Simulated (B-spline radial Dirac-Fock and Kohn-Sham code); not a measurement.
# Rf⁴⁺: non-radiative channels of the N3 vacancy

System: the Rf⁴⁺ ion in the configuration [Rn] 5f14 (predicted ground configuration).

These are calculated numbers from an atomic code on a B-spline grid; the model is one-electron (LDA, Dirac) transition rates at Dirac-Fock energies. Kinetic energies are configuration averages from the vacuum level; the two-hole energies are estimated from single-hole states.

```
transition  kinetic energy (eV)  width (meV)  share (%)
   N3-N5O3                17.02         1430       14.0
   N3-N4O4                73.54          226        2.2
   N3-N4O5                91.87          322        3.2
   N3-N5O4                154.8         1350       13.2
   N3-N5O5                174.3         1590       15.6
   N3-N6O1                241.2          140        1.4
   N3-N7O1                263.9          327        3.2
   N3-N5P1                273.1          270        2.6
   N3-N5P2                305.8          256        2.5
   N3-N5P3                330.0          206        2.0
   N3-N5O6                332.9          257        2.5
   N3-N5O7                336.2          309        3.0
   N3-N7O2                357.2          214        2.1
   N3-N6O3                461.7          563        5.5
   N3-N7O3                484.5          680        6.7
   N3-O3O5               1009.1          135        1.3
```

Coster-Kronig rates are the weakest part of this model and often come out 1.5 to 2.5 times too large. The listed channels hold 81 % of the non-radiative rate. Summed by principal shells, of 10.2 eV in all: NNO 79.7 %, NNP 10.9 %, NOO 7.6 %, NOP 1.1 %, NNN 0.7 %.
